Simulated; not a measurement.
Correlation energies from several functionals, in hartree. Species: Rn [Rn]; Rb+ [Kr]; Ca [Ar] 4s2; Li [He] 2s1; Os3+ [Xe] 4f14 5d5. Calculated with a radial shooting solver on a logarithmic mesh with Libxc functionals: non-relativistic Kohn-Sham, exchange-only PBE, spin-polarised, spherical densities, point nucleus. Every spin shell is full or empty, so the densities are truly spherical. Functionals are evaluated on that one density, not self-consistently.

PW92: Rn -8.9884; Rb+ -3.3251; Ca -1.5748; Li -0.15050; Os3+ -7.6521
VWN5: Rn -9.0239; Rb+ -3.3400; Ca -1.5818; Li -0.15118; Os3+ -7.6845
PZ: Rn -8.9988; Rb+ -3.3232; Ca -1.5724; Li -0.14987; Os3+ -7.6516
Wigner: Rn -4.6446; Rb+ -1.9180; Ca -1.0181; Li -0.10418; Os3+ -3.8656
Chachiyo: Rn -8.8918; Rb+ -3.2776; Ca -1.5474; Li -0.14735; Os3+ -7.5641
PBE: Rn -5.3197; Rb+ -1.7898; Ca -0.77170; Li -0.050588; Os3+ -4.4689
LYP: Rn -4.6668; Rb+ -1.7726; Ca -0.83156; Li -0.053788; Os3+ -3.9615
P86: Rn -5.9793; Rb+ -2.0355; Ca -0.88757; Li -0.051923; Os3+ -5.0171
PW91: Rn -5.7026; Rb+ -1.9414; Ca -0.84467; Li -0.056729; Os3+ -4.8021
OP (B88): Rn -4.5763; Rb+ -1.7147; Ca -0.79519; Li -0.061814; Os3+ -3.8797
TPSS: Rn -5.3176; Rb+ -1.7934; Ca -0.77731; Li -0.048895; Os3+ -4.4645
B95: Rn -6.6030; Rb+ -2.1560; Ca -0.90999; Li -0.053798; Os3+ -5.5489
Tao-Mo: Rn -5.2005; Rb+ -1.7115; Ca -0.71509; Li -0.034330; Os3+ -4.3657

Run times: 5 timed runs behind this took 0.13 to 0.43 s of wall time each (median 0.27 s), on one thread (processor not recorded).
